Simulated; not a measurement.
A set of 12 reactions (ligand exchange), with CCSD(T)/CBS values in kJ/mol:

| reaction | ΔE |
| --- | --- |
| `BCBCl` + `C=CCN[SiH3]` → `BN([SiH3])CC=C` + `CBCl` | -132.5 |
| `[AlH2][I]` + `C[Si](O)(F)F` → `C[Si](F)(F)[O][AlH2]` + HI | -5.7 |
| `C[SiH2][Al]1[CH2][SiH2]1` + `OC(F)(F)F` → `C[SiH2]OC(F)(F)F` + `[CH2]1[AlH][SiH2]1` | -82.8 |
| `O=C=[N][In]([Cl])[Cl]` + `CC(C)N` → `CC(C)[NH][In]([Cl])[Cl]` + `N=C=O` | 34.3 |
| `OB[SiH](O)F` + `N[Si](O)(F)F` → `O[SiH](F)N[Si](O)(F)F` + `BO` | -115.5 |
| `OC[B](Cl)[GeH3]` + NH₃ → `[NH2][GeH3]` + `OCBCl` | -4.9 |
| `[NH2][AlH][SeH]` + CH₃NH₂ → `C[NH][AlH][NH2]` + H₂Se | 38.3 |
| `C[SiH2]N[SiH2]O` + `CN[SiH3]` → `CN([SiH3])[SiH2]O` + `C[SiH2]N` | 4.0 |
| `NB[SeH]` + `[CH3][AlH][OH]` → `[CH3][AlH][O]BN` + H₂Se | -53.5 |
| `[BH2][AlH][CH2][SiH3]` + `CCB(O)S` → `CCB(S)O[SiH3]` + `[BH2][AlH][CH3]` | -74.4 |
| `C=CCB(C)F` + H–F → `C=CCB(F)F` + CH₄ | -149.4 |
| `FB(Cl)C[SiH3]` + H₂S → `FB(S)Cl` + `C[SiH3]` | -41.2 |

Gas-phase electronic energies from the program, PBE0-D4/def2-TZVP geometries. CCSD(T)/CBS is the MP2 limit (def2-TZVPP, def2-QZVPP) plus CCSD(T) − MP2 in def2-TZVPP, frozen cores. This one scheme is used for every species. Functionals use def2-TZVPP. Elements past krypton have def2 core potentials. For Ge, I, In, Se outer-core shells are correlated without core-valence functions, which leaves a few kJ/mol of doubt a bond. Scalar relativity is left out up to krypton. One conformer a species, not always the lowest.

(1) Give the mean, mean absolute and largest difference (level minus CCSD(T)/CBS, kJ/mol) for: PBE-D4, r2SCAN-D4, PBE0-D4, ωB97X-V, ωB97M-V, PBE0, HF/def2-TZVPP, MP2/def2-TZVPP, CCSD(T)/def2-TZVPP, HF/def2-QZVPP, MP2/def2-QZVPP, HF/CBS(def2), MP2/CBS(def2), CCSD/CBS(def2). (An estimate is asked.)

The largest T1 diagnostic in the set is 0.018, for `N=C=O` (customary mark 0.02).

CCSD(T)/CBS is a level of theory with its own doubt, and the functionals carry their triple-zeta basis error, so these figures describe this set and don't rank the functionals.

Results:

(1) Computed: 
```tsv
level	mean	mean absolute	largest
PBE-D4	5.0	7.7	24.8
r2SCAN-D4	-0.7	2.9	-9.1
PBE0-D4	4.4	5.1	18.2
ωB97X-V	-1.0	3.4	-6.5
ωB97M-V	-2.2	3.2	-7.5
PBE0	5.4	7.3	19.6
HF/def2-TZVPP	-5.2	15.3	37.3
MP2/def2-TZVPP	-1.9	2.6	-7.0
CCSD(T)/def2-TZVPP	-1.2	2.3	-5.9
HF/def2-QZVPP	-6.2	16.2	37.8
MP2/def2-QZVPP	-1.6	2.9	-7.0
HF/CBS(def2)	-6.3	16.3	37.9
MP2/CBS(def2)	-0.7	3.6	-7.3
CCSD/CBS(def2)	-0.4	2.2	5.1
```

Wall times of runs on species here (2 to 16 atoms): PBE-D4/def2-TZVPP single point (47 runs), 0.2 to 12 s each on 2 to 4 threads, plus one NVIDIA H100 GPU for 6 of the runs; B97M-V/def2-TZVPP single point (38 runs), 0.45 to 22 s each on 2 to 4 threads, plus one NVIDIA H100 GPU for 2 of the runs; MP2/def2-QZVPP single point (37 runs), 4 to 49 s each on 2 to 4 threads, plus one NVIDIA H100 GPU for 6 of the runs; PBE0-D4/def2-TZVP vibrational analysis (37 runs), 1.2 s to 4.2 min each on 2 to 4 threads, plus one NVIDIA H100 GPU for one of the runs. They ran on various AMD EPYC, Arm Neoverse and Intel Xeon processors (where recorded). Some hosts and some GPUs were shared with other jobs. The program was a development build.
